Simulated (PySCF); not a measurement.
Intended: H₂Cl₂Si, singlet, geometry from GFN2-xTB, CASSCF(4,5)/6-31G (PySCF).

Input for PySCF:
```python
from pyscf import gto, scf, mcscf
import numpy

mol = gto.Mole()
mol.atom = '''
    Si   -0.020917   -0.753952    0.036368
    Cl    1.652347    0.358506    0.016596
    Cl   -1.630025    0.446095   -0.055407
    H    -0.068236   -1.502499    1.282925
    H    -0.018401   -1.620385   -1.132286
'''
mol.basis = '6-31g'
mol.charge = 0
mol.spin = 0
mol.verbose = 4
mol.build()

mf = scf.RHF(mol)
mf.kernel()
mc = mcscf.CASSCF(mf, 44, 4)
mc.fix_spin_(ss=0.0)
mc.kernel()
occ = numpy.linalg.eigvalsh(mc.fcisolver.make_rdm1(mc.ci, mc.ncas, mc.nelecas))[::-1]
ss = mc.fcisolver.spin_square(mc.ci, mc.ncas, mc.nelecas)[0]
print('natural occupations', occ.round(4), ' <S^2>', round(ss, 4))
```

The log (banner, timings and long lists left out):

```
basis = 6-31g
ecp = {}

******** <class 'pyscf.scf.hf.RHF'> ********
method = RHF
initial guess = minao
damping factor = 0
level_shift factor = 0
DIIS = <class 'pyscf.scf.diis.CDIIS'>
diis_start_cycle = 1
diis_space = 8
diis_damp = 0
SCF conv_tol = 1e-09
SCF conv_tol_grad = None
SCF max_cycles = 50
direct_scf = True
direct_scf_tol = 1e-13
Set gradient conv threshold to 3.16228e-05
Initial guess from minao.
init E= -1209.35335002995
  HOMO = -0.349235919948479  LUMO = 0.0942786399128603  gap/eV = 12.06865
cycle= 1 E= -1208.96818119726  delta_E= 0.385  |g|= 0.314  |ddm|= 1.95
  HOMO = -0.462503671810269  LUMO = 0.0764553812949114  gap/eV = 14.66582
cycle= 2 E= -1209.01201710686  delta_E= -0.0438  |g|= 0.089  |ddm|= 0.816
  HOMO = -0.465950096173928  LUMO = 0.103464878770567  gap/eV = 15.49457
cycle= 3 E= -1209.01481924274  delta_E= -0.0028  |g|= 0.0151  |ddm|= 0.164
  HOMO = -0.461365285545031  LUMO = 0.107391009047526  gap/eV = 15.47665
cycle= 4 E= -1209.01495868738  delta_E= -0.000139  |g|= 0.00344  |ddm|= 0.0424
  HOMO = -0.462389457335211  LUMO = 0.106911603162574  gap/eV = 15.49147
cycle= 5 E= -1209.01496873239  delta_E= -1e-05  |g|= 0.00073  |ddm|= 0.0131
  HOMO = -0.462387516097394  LUMO = 0.106914286281863  gap/eV = 15.49149
cycle= 6 E= -1209.01496931335  delta_E= -5.81e-07  |g|= 0.000156  |ddm|= 0.00331
  HOMO = -0.462377391558894  LUMO = 0.1069365041372  gap/eV = 15.49182
cycle= 7 E= -1209.0149693384  delta_E= -2.51e-08  |g|= 1.35e-05  |ddm|= 0.000768
  HOMO = -0.46237650595414  LUMO = 0.106936584805097  gap/eV = 15.49180
cycle= 8 E= -1209.01496933853  delta_E= -1.3e-10  |g|= 1.57e-06  |ddm|= 4.43e-05
  HOMO = -0.462376476211313  LUMO = 0.106936636846077  gap/eV = 15.49180
Extra cycle  E= -1209.01496933853  delta_E= -6.37e-12  |g|= 5.25e-07  |ddm|= 4.63e-06
converged SCF energy = -1209.01496933853
Traceback (most recent call last):
  File "input.py", line 22, in <module>
  File "site-packages/pyscf/mcscf/mc1step.py", line 870, in kernel
  File "site-packages/pyscf/mcscf/casci.py", line 878, in check_sanity
AssertionError
```

**Question.** Why isn't this the intended calculation, and what should change?

**Answer.** The active space reaches past the basis. The run stops with an error: `AssertionError`. Mend: 5 orbitals.
```diff
 mf.kernel()
-mc = mcscf.CASSCF(mf, 44, 4)
+mc = mcscf.CASSCF(mf, 5, 4)
 mc.fix_spin_(ss=0.0)
```
The mended run converges to -1209.04168 Eh.
